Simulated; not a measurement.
Ge3C4, relaxed as a singlet with RKS PBE0-D4/def2-SVP, starting from the GFN2-xTB geometry. Force threshold 0.02 eV/Å.

The structure comes from a short search, and lower isomers may exist.

Start:

```xyz
7

Ge   -1.7513    0.3391   -1.1701
Ge    1.7978   -0.1536    0.7845
Ge   -0.7412   -0.6029    1.1078
C    -0.4420    1.2606   -0.0319
C     0.5038    1.3886    0.8046
C     0.8286   -1.3807   -0.4826
C    -0.1957   -0.8510   -1.0123
```

| step | energy (eV) | largest force component (eV/Å) | SCF passes |
| --- | --- | --- | --- |
| 1 | -173647.0952 | 1.231 | 18 |
| 2 | -173647.2116 | 0.497 | 23 |
| 3 | -173647.2637 | 0.636 | 22 |
| 4 | -173647.2937 | 0.622 | 23 |
| 5 | -173647.3506 | 0.440 | 22 |
| 6 | -173647.3689 | 0.149 | 23 |
| 7 | -173647.3707 | 0.011 | 22 |

Force components are those of the run's own axes.

End:

```csv
atom,x (Å),y (Å),z (Å)
Ge1,-1.784,0.344,-1.191
Ge2,1.942,-0.214,0.949
Ge3,-0.735,-0.607,1.120
C4,-0.539,1.394,0.023
C5,0.547,1.232,0.648
C6,0.827,-1.157,-0.463
C7,-0.259,-0.993,-1.087
```

By distances, no bond broke or formed. The bond that changes most is Ge2–Ge3, from 2.60 to 2.71 Å (atoms count from 1).

No frequencies were taken in this run, so the end may be a saddle point.

It took 25 s on 4 threads of Arm Neoverse V2 on a shared host.
